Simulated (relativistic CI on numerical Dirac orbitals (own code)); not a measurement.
# Level scheme of I XVI

Calculated at this level of theory: Dirac-Coulomb-Breit CI, KLI orbitals optimised for each configuration, a model potential for QED, unscaled Slater integrals (own radial code, finite nucleus).

Configurations in the expansion (outside the closed core [Ar] 3d10): 4s2 4p6 4d2, 4s2 4p5 4d3, 4s2 4p6 4d 4f, 4s 4p6 4d3, 4s2 4p6 4d 5s, 4s2 4p5 4d2 4f, 4s2 4p6 4d 5p, 4s 4p6 4d2 4f, 4s2 4p6 4f 5s, 4s2 4p6 4d 5d, 4s2 4p6 5s 5p, 4s2 4p5 4d2 5s, 4s2 4p6 4d 5f, 4s2 4p6 4d 6s, 4s2 4p5 4d2 5p, 4s2 4p6 4d 6p, 4s2 4p6 4d 5g, 4s2 4p6 4d 6d, 4s 4p6 4d2 5s, 4s2 4p5 4d2 5d, 4s2 4p6 4d 6f, 4s2 4p6 4f2, 4s2 4p5 4f3, 4p6 4d4, 4p5 4d5, 4p5 4d4 4f, 4s2 4p6 5s2, 4s2 4p5 4f 5s2, 4s2 4p6 4f 5p, 4s2 4p5 4f2 5p, 4s2 4p6 5p2, 4s2 4p5 4f 5p2. Double excitations out of closed p, d and f shells are left out; levels of such configurations are missing from the list, as are those of other unlisted configurations, and high levels can miss mixing partners. These lack a partner that the ground configuration has and come out too high: 4s 4p6 4d2 4f, 4s2 4p5 4d2 5s, 4s 4p6 4d2 5s, 4s2 4p5 4d2 5d, 4s2 4p5 4d2 5p.

The lowest level is 4s2 4p6 4d2 3F_2, with 90 % of that term; Hund's rules for 4s2 4p6 4d2 give 3F with J = 2, in agreement.

| No. | Configuration | Term | J | E (eV) | % | Next component (%) | Landé g | jj configuration (%) |
| --- | --- | --- | --- | --- | --- | --- | --- | --- |
| 1 | 4s2 4p6 4d2 | 3F | 2 | 0.0000 | 90 | 9 1D | 0.698 | 4d3/2^2 (90) |
| 2 | 4s2 4p6 4d2 | 3F | 3 | 1.8871 | 99 | 1 4s2 4p5 4d2 4f 3F | 1.082 | 4d3/2 4d5/2 (99) |
| 3 | 4s2 4p6 4d2 | 3F | 4 | 3.4742 | 89 | 10 1G | 1.225 | 4d5/2^2 (50) |
| 4 | 4s2 4p6 4d2 | 3P | 0 | 3.6777 | 93 | 5 1S |  | 4d3/2^2 (80) |
| 5 | 4s2 4p6 4d2 | 1D | 2 | 4.2645 | 46 | 46 3P | 1.207 | 4d3/2 4d5/2 (89) |
| 6 | 4s2 4p6 4d2 | 3P | 1 | 4.7141 | 98 | 1 4s2 4p5 4d2 4f 3P | 1.500 | 4d3/2 4d5/2 (98) |
| 7 | 4s2 4p6 4d2 | 1G | 4 | 6.6766 | 89 | 10 3F | 1.023 | 4d3/2 4d5/2 (50) |
| 8 | 4s2 4p6 4d2 | 3P | 2 | 6.9232 | 52 | 44 1D | 1.258 | 4d5/2^2 (97) |
| 9 | 4s2 4p6 4d2 | 1S | 0 | 13.9531 | 93 | 5 3P |  | 4d5/2^2 (80) |
| 10 | 4s2 4p5 4d3 | 5D° | 2 | 77.3609 | 43 | 40 5F° | 1.218 | 4p3/2^3 4d3/2^3 (50) |
| 11 | 4s2 4p5 4d3 | 5D° | 1 | 77.6077 | 62 | 26 5F° | 1.045 | 4p3/2^3 4d3/2^3 (53) |
| 12 | 4s2 4p5 4d3 | 5F° | 3 | 77.7855 | 47 | 39 5D° | 1.325 | 4p3/2^3 4d3/2^2 4d5/2 (78) |
| 13 | 4s2 4p5 4d3 | 5D° | 0 | 78.1361 | 96 | 4 3P° |  | 4p3/2^3 4d3/2^2 4d5/2 (47) |
| 14 | 4s2 4p5 4d3 | 5S° | 2 | 78.4300 | 80 | 10 5P° | 1.927 | 4p3/2^3 4d3/2^2 4d5/2 (54) |
| 15 | 4s2 4p5 4d3 | 5F° | 4 | 78.5665 | 48 | 34 5D° | 1.364 | 4p3/2^3 4d3/2 4d5/2^2 (53) |
| 16 | 4s2 4p5 4d3 | 5F° | 5 | 79.9777 | 50 | 44 5G° | 1.325 | 4p3/2^3 4d3/2 4d5/2^2 (56) |
| 17 | 4s2 4p5 4d3 | 5D° | 2 | 80.3400 | 34 | 30 3F° | 1.045 | 4p3/2^3 4d3/2^2 4d5/2 (68) |
| 18 | 4s2 4p5 4d3 | 5D° | 3 | 80.4523 | 34 | 21 3F° | 1.236 | 4p3/2^3 4d3/2^3 (40) |
| 19 | 4s2 4p5 4d3 | 5F° | 1 | 80.5171 | 37 | 30 5D° | 0.638 | 4p3/2^3 4d3/2^2 4d5/2 (69) |
| 20 | 4s2 4p5 4d3 | 5D° | 4 | 80.5647 | 48 | 22 5G° | 1.345 | 4p3/2^3 4d3/2^2 4d5/2 (59) |
| 21 | 4s2 4p5 4d3 | 5G° | 6 | 81.4363 | 84 | 14 3H° | 1.304 | 4p3/2^3 4d3/2 4d5/2^2 (48) |
| 22 | 4s2 4p5 4d3 | 3G° | 3 | 82.0194 | 62 | 18 3F° | 0.870 | 4p3/2^3 4d3/2^2 4d5/2 (63) |
| 23 | 4s2 4p5 4d3 | 3P° | 2 | 82.7285 | 34 | 27 3D° | 1.175 | 4p3/2^3 4d3/2 4d5/2^2 (72) |
| 24 | 4s2 4p5 4d3 | 3G° | 4 | 82.7355 | 57 | 15 3F° | 1.095 | 4p3/2^3 4d3/2^2 4d5/2 (58) |
| 25 | 4s2 4p5 4d3 | 5F° | 5 | 83.3674 | 34 | 33 3G° | 1.268 | 4p3/2^3 4d3/2 4d5/2^2 (43) |
| 26 | 4s2 4p5 4d3 | 3F° | 2 | 83.5418 | 29 | 24 5F° | 1.081 | 4p3/2^3 4d3/2 4d5/2^2 (53) |
| 27 | 4s2 4p5 4d3 | 3D° | 3 | 83.8034 | 29 | 24 3F° | 1.214 | 4p3/2^3 4d3/2^2 4d5/2 (59) |
| 28 | 4s2 4p5 4d3 | 3P° | 1 | 83.9291 | 56 | 17 3S° | 1.329 | 4p3/2^3 4d3/2^2 4d5/2 (42) |
| 29 | 4s2 4p5 4d3 | 1G° | 4 | 84.1945 | 34 | 23 5D° | 1.184 | 4p3/2^3 4d3/2 4d5/2^2 (50) |
| 30 | 4s2 4p5 4d3 | 3G° | 5 | 84.4815 | 48 | 27 3H° | 1.159 | 4p3/2^3 4d3/2 4d5/2^2 (50) |
| 31 | 4s2 4p5 4d3 | 3D° | 3 | 84.6232 | 52 | 13 3G° | 1.202 | 4p3/2^3 4d3/2 4d5/2^2 (58) |
| 32 | 4s2 4p5 4d3 | 3G° | 4 | 84.6491 | 37 | 19 5G° | 1.095 | 4p3/2^3 4d3/2^2 4d5/2 (58) |
| 33 | 4s2 4p5 4d3 | 3H° | 6 | 84.8010 | 45 | 30 3I° | 1.126 | 4p3/2^3 4d3/2^2 4d5/2 (60) |
| 34 | 4s2 4p5 4d3 | 3P° | 0 | 84.9459 | 62 | 28 1S° |  | 4p3/2^3 4d3/2^3 (52) |
| 35 | 4s2 4p5 4d3 | 3D° | 2 | 85.2585 | 52 | 19 1D° | 1.192 | 4p3/2^3 4d3/2^2 4d5/2 (61) |
| 36 | 4s2 4p5 4d3 | 3D° | 3 | 85.2733 | 48 | 15 5D° | 1.285 | 4p3/2^3 4d3/2 4d5/2^2 (66) |
| 37 | 4s2 4p5 4d3 | 3G° | 3 | 85.8009 | 47 | 21 4s2 4p6 4d 4f 3G° | 0.837 | 4p3/2^3 4d3/2^2 4d5/2 (41) |
| 38 | 4s2 4p5 4d3 | 3I° | 7 | 86.1245 | 100 |  | 1.142 | 4p3/2^3 4d3/2 4d5/2^2 (100) |
| 39 | 4s2 4p5 4d3 | 3H° | 5 | 86.1838 | 43 | 25 3G° | 1.082 | 4p3/2^3 4d3/2 4d5/2^2 (73) |
| 40 | 4s2 4p5 4d3 | 3G° | 4 | 86.2851 | 42 | 18 4s2 4p6 4d 4f 3G° | 1.055 | 4p3/2^3 4d3/2 4d5/2^2 (61) |
| 41 | 4s2 4p5 4d3 | 3P° | 0 | 86.6130 | 78 | 16 1S° |  | 4p3/2^3 4d5/2^3 (63) |
| 42 | 4s2 4p5 4d3 | 3F° | 4 | 86.7401 | 82 | 5 1G° | 1.227 | 4p3/2^3 4d3/2 4d5/2^2 (65) |
| 43 | 4s2 4p5 4d3 | 3P° | 1 | 86.7427 | 45 | 19 5D° | 1.571 | 4p3/2^3 4d3/2^2 4d5/2 (55) |
| 44 | 4s2 4p5 4d3 | 5G° | 2 | 87.0937 | 35 | 22 3F° | 0.771 | 4p3/2^3 4d3/2^2 4d5/2 (42) |
| 45 | 4s2 4p5 4d3 | 3D° | 1 | 87.2204 | 34 | 19 5F° | 0.812 | 4p3/2^3 4d3/2 4d5/2^2 (35) |

Energies count from the lowest computed level; ° marks odd parity. Filled j subshells are mostly left out of the jj labels.

The mean weight of the leading LS term, summed over parents, in these 45 levels is 58 %, and that of the leading jj configuration (from the same eigenvectors) 62 %.

At this charge energies of transitions that change n are usually good to better than 1 %, and those within a shell (Δn = 0) to a few per cent. Terms inside the open d or f shell come out 10 to 20 % too wide with unscaled integrals. Levels and lines within the n = 5 or 6 shells can be off by up to 10 % or somewhat more, and those that change n by about 2 %, since core polarisation is missing.

Landé's interval rule says that E(J) − E(J−1) = AJ with one A. For the ground term the intervals give A = 5073.6, 3200.2 cm⁻¹ for J = 3, 4; the multiplet is regular.

LS names give the leading component of a level, which can be under half, so a name can repeat, a term be missing and a line seem to break the LS rules.

Timing: the calculation behind this took 7.6 s (wall time) on one thread of Intel Xeon Platinum 8375C (Ice Lake). The host was shared, so the time is rough.
